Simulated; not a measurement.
`C/C=N\[SiH2]C` and `C/C=N/C` differ in one atom or group (the configuration at the double bond changes too).

PBE0-D4/def2-TZVP geometries, multiplicity 1. Each molecule was computed in one conformer, which needn't be the lowest.

| property | `C/C=N\[SiH2]C` |
| --- | --- |
| size of the dipole moment (PBE/def2-TZVPP) / D | 1.59 |
| zero-point energy (PBE0-D4/def2-TZVP) / kJ/mol | 295.5 |
| HOMO energy (B3LYP/def2-TZVPP) / eV | -6.54 |
| HOMO–LUMO gap (PBE0/def2-TZVPP) / eV | 6.25 |
| HOMO energy (ωB97M-V/def2-TZVPP) / eV | -9.07 |
| size of the dipole moment (ωB97M-V/def2-TZVPP) / D | 1.74 |

(1) What does the change do to each property? (An estimate is asked.)

## Answers

(1) The program gave:
```json
{"property": "size of the dipole moment (PBE/def2-TZVPP) / D", "`C/C=N/C`": "1.33", "shift": "-0.26"}
{"property": "zero-point energy (PBE0-D4/def2-TZVP) / kJ/mol", "`C/C=N/C`": "252.8", "shift": "-42.7"}
{"property": "HOMO energy (B3LYP/def2-TZVPP) / eV", "`C/C=N/C`": "-6.96", "shift": "-0.42"}
{"property": "HOMO–LUMO gap (PBE0/def2-TZVPP) / eV", "`C/C=N/C`": "7.33", "shift": "1.08"}
{"property": "HOMO energy (ωB97M-V/def2-TZVPP) / eV", "`C/C=N/C`": "-9.57", "shift": "-0.50"}
{"property": "size of the dipole moment (ωB97M-V/def2-TZVPP) / D", "`C/C=N/C`": "1.49", "shift": "-0.25"}
```

With PBE0 the HOMO falls by 0.43 eV and the LUMO rises by 0.65 eV, so the gap widens by about 1.08 eV. PBE moves the HOMO by -0.33 eV and ωB97M-V by -0.50 eV. The zero-point energy changes by -42.7 kJ/mol with -9 modes. Dipoles are sizes alone; their direction can turn.

Positive LUMOs are unbound, so they and the gaps depend on the basis.

B3LYP here is the variant with VWN-RPA as its local correlation; programs differ in this.

Wall-clock times of runs on species here (11 to 14 atoms): PBE0-D4/def2-TZVPP single point (2 runs), 3 to 3.6 s each; B97M-V/def2-TZVPP single point (2 runs), 12 s each; wB97M-V/def2-TZVPP single point (2 runs), 13 to 15 s each; PBE0-D4/def2-TZVP relaxation (2 runs), 25 to 33 s each; PBE0-D4/def2-TZVP vibrational analysis (2 runs), 2.5 to 3.8 min each. They ran on 2 to 4 threads of Arm Neoverse V1. The hosts were shared with other jobs. The program was a development build.
